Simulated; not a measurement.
Computed with an electronic-structure code on PBE0-D4/def2-TZVP structures; ΔE is electronic, products minus reactants. CBS: MP2 limit from def2 TZ/QZ plus the TZ coupled-cluster correction, frozen cores. This one scheme is used for every species. Functionals use def2-TZVPP. B3LYP here is the variant with VWN-RPA as its local correlation; programs differ in this. For Br outer-core shells are correlated without core-valence functions, which leaves a few kJ/mol of doubt a bond. Scalar relativity is left out up to krypton. Each species was taken in one conformer, which may not be the lowest.

Consider the formal exchange of groups at a C–Si bond: `FC([SiH3])Br` + fluoromethane → `FCC(F)Br` + SiH₄.

```json
{"level": "ωB97M-V", "ΔE (kcal/mol)": "0.4", "difference from CCSD(T)/CBS": "-0.6"}
{"level": "B2PLYP", "ΔE (kcal/mol)": "0.7", "difference from CCSD(T)/CBS": "-0.3"}
{"level": "PBE", "ΔE (kcal/mol)": "1.1", "difference from CCSD(T)/CBS": "0.1"}
{"level": "r2SCAN", "ΔE (kcal/mol)": "0.4", "difference from CCSD(T)/CBS": "-0.6"}
{"level": "B3LYP", "ΔE (kcal/mol)": "1.0", "difference from CCSD(T)/CBS": "0.0"}
{"level": "MP2/def2-TZVPP", "ΔE (kcal/mol)": "0.4", "difference from CCSD(T)/CBS": "-0.6"}
{"level": "CCSD/def2-TZVPP", "ΔE (kcal/mol)": "-0.3", "difference from CCSD(T)/CBS": "-1.3"}
{"level": "SCS-MP2/def2-QZVPP", "ΔE (kcal/mol)": "0.9", "difference from CCSD(T)/CBS": "-0.1"}
{"level": "HF/CBS(def2)", "ΔE (kcal/mol)": "-0.8", "difference from CCSD(T)/CBS": "-1.8"}
{"level": "CCSD/CBS(def2)", "ΔE (kcal/mol)": "0.9", "difference from CCSD(T)/CBS": "-0.1"}
{"level": "CCSD(T)/CBS", "ΔE (kcal/mol)": "1.0", "difference from CCSD(T)/CBS": "0"}
```

Largest T1 diagnostic among the species: 0.011.

In def2-TZVPP, CCSD(T) changes the Hartree–Fock value by +0.9 kcal/mol (the triples alone add +0.2 kcal/mol) and MP2 changes it by +1.4 kcal/mol.

CCSD(T)/CBS has its own doubt, a few kJ/mol and more with outer-core shells, so smaller differences from it don't rank the levels.

Wall-clock times of runs on species here (5 to 8 atoms): PBE0-D4/def2-TZVPP single point (4 runs), 0.45 to 2.6 s each on 2 to 4 threads; B97M-V/def2-TZVPP single point (2 runs), 2 to 2.6 s each on 2 threads; PBE0-D4/def2-TZVP vibrational analysis (2 runs), 7.5 to 9 s each on 2 threads; PBE0-D4/def2-TZVP relaxation (4 runs), 2 to 22 s each on 2 to 4 threads; MP2/def2-QZVPP single point (2 runs), 14 to 16 s each on 4 threads; CCSD(T)/def2-TZVPP single point (4 runs), 1 s to 1.8 min each on 2 to 4 threads. They ran on AMD EPYC 7B13 or Arm Neoverse V1 (where recorded). Some hosts were shared, so the times are rough. The program was a development build.
